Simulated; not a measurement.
Method: CAM-B3LYP-D3(BJ)/def2-SVP // B3LYP-D3(BJ)/def2-SVP. All species are isolated molecules in the gas phase. One relaxed conformer stands for a flexible species; it need not be the lowest.  In the def2 sets, heavy atoms carry core potentials.

Reference species: adamantane-like cage (HSn)3(cyclopentylSn)O6 (neutral, multiplicity 1).

```
Property          Value
-------------  --------
HOMO           -9.17 eV
HOMO–LUMO gap   8.52 eV
LUMO           -0.65 eV
```

Changed species: adamantane-like cage (HSn)3(allylSn)O6 (Y = allyl; the reference has Y = cyclopentyl).

Problem. Predict the effect on the HOMO, HOMO–LUMO gap and LUMO.

Solution. the HOMO increases by 0.62 eV, to -8.55 eV; the HOMO–LUMO gap falls by 0.75 eV, to 7.77 eV; the LUMO falls by 0.13 eV, to -0.78 eV.
